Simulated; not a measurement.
Reactions of C₃H₆O₂Si (`C=C(O)[SiH2]C=O`).

Calculated with an electronic-structure code (gas phase, PBE0-D4/def2-TZVP geometries, no zero-point term in ΔE). CCSD(T)/CBS adds triple-zeta CCSD(T) − MP2 to the extrapolated MP2 energy (def2 sets, frozen cores). This one scheme is used for every species. DFT in def2-TZVPP. Elements past krypton have def2 core potentials. For Br, Ga, In, Sn outer-core shells are correlated without core-valence functions, which leaves a few kJ/mol of doubt a bond. Scalar relativity is left out up to krypton. Each species was taken in one conformer, which may not be the lowest.

```tsv
reaction	ωB97X-V (eV)	r2SCAN-D4 (eV)	CCSD(T)/CBS(def2) (eV)
`C=C(O)[SiH2]C=O` + `OC[SiH2]S` → `O=COC[SiH2]S` + `C=C(O)[SiH3]`	-0.66	-0.73	-0.58
`C=C(O)[SiH2]C=O` + `[SnH4]` → `C=C(O)[SiH3]` + `O=[CH][SnH3]`	0.20	0.16	0.14
`C=C(O)[SiH2]C=O` + `OB(O)[SiH2]F` → `O=C[SiH2][SiH2]F` + `C=C(O)B(O)O`	-0.55	-0.57	-0.55
`C=C(O)[SiH2]C=O` + `C[CH2][InH2]` → `O=C[SiH2][CH2][InH2]` + `C=C(C)O`	-0.63	-0.66	-0.64
`C=C(O)[SiH2]C=O` + `[NH2][GaH][BH][SiH3]` → `[NH2][GaH][SiH2]C=O` + `C=C(O)B[SiH3]`	-0.64	-0.77	-0.65
`C=C(O)[SiH2]C=O` + `CNB[SiH3]` → `CN[SiH2]C=O` + `C=C(O)B[SiH3]`	0.77	0.76	0.75
`C=C(O)[SiH2]C=O` + `CBCl` → `O=CCBCl` + `C=C(O)[SiH3]`	-0.02	-0.03	0.00
`C=C(O)[SiH2]C=O` + `CBr` → `O=C[SiH2]Br` + `C=C(C)O`	-1.41	-1.44	-1.43
`C=C(O)[SiH2]C=O` + `ClCCl` → `O=C[SiH2]Cl` + `C=C(O)CCl`	-1.55	-1.57	-1.56
`C=C(O)[SiH2]C=O` + `O[SiH](O)O` → `C=C(O)[SiH2]O` + `O=C[SiH](O)O`	0.19	0.24	0.21
```

Largest T1 diagnostic: 0.016, for `[NH2][GaH][SiH2]C=O`.

Wall-clock times of runs on species here (5 to 12 atoms): PBE0-D4/def2-TZVPP single point (27 runs), 0.6 to 4.3 s each on 2 to 4 threads, plus one NVIDIA H100 GPU for 2 of the runs; PBE0-D4/def2-TZVP vibrational analysis (21 runs), 12 s to 3.5 min each on 2 to 4 threads. They ran on various AMD EPYC, Arm Neoverse and Intel Xeon processors (where recorded). Some hosts and some GPUs were shared, and the program was a development build.
